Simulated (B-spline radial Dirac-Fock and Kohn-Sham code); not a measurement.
Binding energies of Rh⁴⁺

System: Rh⁴⁺, [Kr] 4d5, inside a Watson sphere of charge -4 and radius 3 Å (a model of the Madelung potential; inside it an electron's potential energy is raised by 19.2 eV); nuclear rms radius 4.4945 fm (A = 103).

Method: Dirac-Fock energy differences between relaxed states, corrected for Breit and QED terms. Computed with a radial finite-basis atomic code. No correlation. Energies are counted from the vacuum level.

All terms are in eV, carry their sign (relaxation lowers the binding energy) and add up to the binding energy; ⟨r⟩ is the mean radius of the orbital in the initial state.

```csv
subshell,−ε (Koopmans),relaxation,Gaunt,retardation,QED,binding energy,⟨r⟩ (bohr)
1s,23395.0,-58.41,-49.08,3.75,-22.75,23268.5,0.033
2s,3504.0,-29.38,-4.17,0.21,-2.71,3467.9,0.141
2p1/2,3236.2,-32.47,-7.59,0.84,0.25,3197.2,0.120
2p3/2,3090.8,-31.58,-5.43,0.97,-0.05,3054.7,0.125
3s,690.8,-10.32,-0.53,0.01,-0.52,679.4,0.388
3p1/2,584.7,-10.64,-1.06,0.11,0.05,573.1,0.381
3p3/2,558.8,-10.29,-0.68,0.14,0.00,547.9,0.392
3d3/2,372.3,-11.51,-0.24,0.01,0.05,360.6,0.367
3d5/2,367.3,-11.35,-0.07,0.01,0.04,355.9,0.371
4s,134.7,-2.09,-0.08,0.00,-0.09,132.5,0.972
4p1/2,99.01,-1.86,-0.15,0.02,0.01,97.03,1.039
4p3/2,94.71,-1.75,-0.08,0.02,0.00,92.90,1.064
4d,42.99,-1.08,0.01,0.00,0.01,41.92,1.310
```

For the deepest level, K (1s), the Breit terms make up -0.195 % of the binding energy, QED -0.098 % and orbital relaxation -0.251 %.

Spin-orbit splittings: 2p 142.5 eV, 3p 25.19 eV, 3d 4.72 eV, 4p 4.13 eV.
